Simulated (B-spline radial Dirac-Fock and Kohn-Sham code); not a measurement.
Electron momentum distribution of Md⁹⁹⁺: Compton profiles

System: the Md⁹⁹⁺ ion, 1s2.

Input of the calculation (task.json; shells as n, l, electrons):

```json
{"items": [{
  "Z": 101,
  "q": 99,
  "cfg": [[1, 0, 2]],
  "A": 258,
  "rrms": 5.8921,
  "do": ["scatter"],
  "s": [0.0, 0.05, 0.1, 0.15, 0.2, 0.25, 0.3, 0.35, 0.4, 0.45, 0.5, 0.6, 0.7, 0.8, 0.9, 1.0, 1.1, 1.2, 1.4, 1.6, 1.8, 2.0, 2.5, 3.0, 3.5, 4.0, 5.0, 6.0],
  "pz": [0, 0.1, 0.2, 0.3, 0.4, 0.5, 0.6, 0.8, 1.0, 1.2, 1.4, 1.6, 1.8, 2.0, 2.5, 3.0, 4.0, 5.0, 7.0, 10.0, 15.0, 20.0, 30.0, 40.0, 60.0, 100.0],
  "hv_scatter": [1000, 8047.8, 10000, 20000, 30000, 50000, 200000, 1000000]
}]}
```

Run with: `python xray_run.py task.json out`

The computed values come from a radial finite-basis atomic code: the impulse approximation on Dirac-Fock orbitals of the configuration average with a finite nucleus. pz is in atomic units of momentum; subshell profiles are per electron, for a selection of subshells; open shells are spread over both j values by their weights.

| pz | J total | J 1s1/2 |
| --- | --- | --- |
| 0 | 0.01262 | 0.00631 |
| 4 | 0.01258 | 0.00629 |
| 5 | 0.01256 | 0.00628 |
| 7 | 0.01250 | 0.00625 |
| 10 | 0.01237 | 0.00618 |
| 15 | 0.01206 | 0.00603 |
| 20 | 0.01165 | 0.00582 |
| 30 | 0.01058 | 0.00529 |
| 40 | 0.009322 | 0.00466 |
| 60 | 0.006758 | 0.00338 |
| 100 | 0.003141 | 0.00157 |

J(0) = 0.01262. The 1s1/2 subshell gives the largest part, 100 %.

Mean momentum ⟨p⟩ by subshell (a.u.): 1s1/2 136.
